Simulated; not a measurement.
V(CH2)Cl3 (CH2Cl3V), relaxed as a singlet with RKS PBE0-D4/def2-SVP, starting from the GFN2-xTB geometry. Force threshold 0.02 eV/Å.

The restricted singlet is unstable towards broken spin symmetry at other levels; at PBE0-D4/def2-SVP this wasn't settled.

Start:

```xyz
7

V     0.6184    0.2595    0.2787
C    -0.9839   -0.4008   -0.2630
H    -1.8415    0.2212   -0.5305
H    -1.1940   -1.4659   -0.3886
Cl    1.4900   -1.1935    1.3193
Cl    0.2395    2.0440    1.0728
Cl    1.6715    0.5355   -1.4886
```

Task: Estimate the energy that the relaxation releases and the steps that it takes.

Result: 12.7 kcal/mol, in 8 steps; 20 s on 4 threads of Arm Neoverse V2 on a shared host. No frequencies were taken in this run, so the end may be a saddle point.

Task: Does the start keep its bonding and symmetry?

Result: By distances, no bond broke or formed. The bond that changes most is V1–Cl5, from 1.99 to 2.12 Å (atoms count from 1). Point group Cs at the start, Cs at the end, both within 0.05 Å.

Task: Predict the relaxed structure.

Result: 
```
atom    x (Å)    y (Å)    z (Å)
  V1   0.5698   0.2380   0.2368
  C2  -0.9756  -0.3970  -0.2564
  H3  -1.7948   0.2820  -0.5319
  H4  -1.1178  -1.4786  -0.3904
 Cl5   1.4940  -1.2734   1.4086
 Cl6   0.1831   2.1169   1.1493
 Cl7   1.6414   0.5121  -1.6160
```
Bond lengths: 3 × Cl–V 2.12 to 2.16 Å; 1 × C–V 1.74 Å; 2 × C–H 1.10 Å.
